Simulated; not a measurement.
Reactions of AlFH₄OSi, SMILES `[OH][Al]([F])[SiH3]`.

Computed with an electronic-structure code on PBE0-D4/def2-TZVP structures; ΔE is electronic, products minus reactants. CCSD(T)/CBS is the MP2 limit (def2-TZVPP, def2-QZVPP) plus CCSD(T) − MP2 in def2-TZVPP, frozen cores. This one scheme is used for every species. DFT in def2-TZVPP. For Se outer-core shells are correlated without core-valence functions, which leaves a few kJ/mol of doubt a bond. Scalar relativity is left out up to krypton. One conformer a species, not always the lowest.

```tsv
reaction	CCSD(T)/CBS(def2) (kcal/mol)
`[OH][Al]([F])[SiH3]` + CH₃OH → `C[O][Al]([OH])[F]` + SiH₄	-28.0
`[OH][Al]([F])[SiH3]` + `CCF` → `[OH][Al]([F])[CH2]CF` + SiH₄	2.5
`[OH][Al]([F])[SiH3]` + NH₃ → `[NH2][Al]([OH])[SiH3]` + H–F	23.4
`[OH][Al]([F])[SiH3]` + CH₃NH₂ → `C[NH][Al]([OH])[F]` + SiH₄	-18.6
`[OH][Al]([F])[SiH3]` + `C=N` → `C=[N][Al]([OH])[SiH3]` + H–F	28.1
`[OH][Al]([F])[SiH3]` + `C=C` → `C=[CH][Al]([F])[SiH3]` + H₂O	?
`[OH][Al]([F])[SiH3]` + H₂Se → `[OH][Al]([F])[SeH]` + SiH₄	?
```

**Question.** Fill in the missing values. (An estimate is asked.)

**Answer.** Computed: `[OH][Al]([F])[SiH3]` + `C=C` → `C=[CH][Al]([F])[SiH3]` + H₂O: +31.5 kcal/mol; `[OH][Al]([F])[SiH3]` + H₂Se → `[OH][Al]([F])[SeH]` + SiH₄: -25.4 kcal/mol.

Largest T1 diagnostic: 0.014, for `C=[N][Al]([OH])[SiH3]`.

Wall times of runs on species here (2 to 11 atoms): PBE0-D4/def2-TZVPP single point (18 runs), 0.15 to 5.5 s each; PBE0-D4/def2-TZVP vibrational analysis (15 runs), 0.8 s to 6.2 min each. They ran on 2 to 4 threads of various AMD EPYC, Arm Neoverse and Intel Xeon processors (where recorded). Some hosts were shared, so the times are rough. The program was a development build.
